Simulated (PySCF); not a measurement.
Coordinates in bohr (charge 0 multiplicity 1):
```
Th   -0.2878    0.0113    0.0000
O    -0.0252   -3.5435    0.0000
F     1.5757    1.6065   -3.2124
F     1.5757    1.6065    3.2124
```

Computed with B3LYP in PySCF with Th Stuttgart RSC 1997 with ECP60, O def2-SVP, F def2-SVP; scalar-relativistic core potentials, no spin–orbit coupling; density-fitted integrals.

This geometry of ThOF2 is a stationary point at this level.

(1) What is the point group?

(2) Is it a minimum?

(3) Which band is strongest in the infrared?

(4) Give the atomic charges and bond orders.

(5) Give the ideal-gas entropy at 298.15 K and 1 bar by parts.

## Answers

(1) Cs.

(2) Yes: all harmonic wavenumbers are real.

(3) 840 cm⁻¹ (a'), 214 km/mol.

(4) 
```tsv
atom	Mulliken	Löwdin	polar tensor	Mayer order to Th1
Th1	1.22	0.04	2.67	–
O2	-0.46	0.03	-1.10	2.27
F3,4	-0.38	-0.03	-0.78	1.09
```

(5) translation 179.4, rotation 110.6, vibration 42.4, spin 0.0; total 332.4 J/(mol K).

Stability towards spin polarisation was not tested. Other isomers or separated fragments may lie lower. With an element this heavy the missing spin–orbit coupling can shift these numbers.

The PySCF run behind this (4 atoms in its input) took 85 s on 4 threads of Arm Neoverse V2. The host was shared with other jobs.
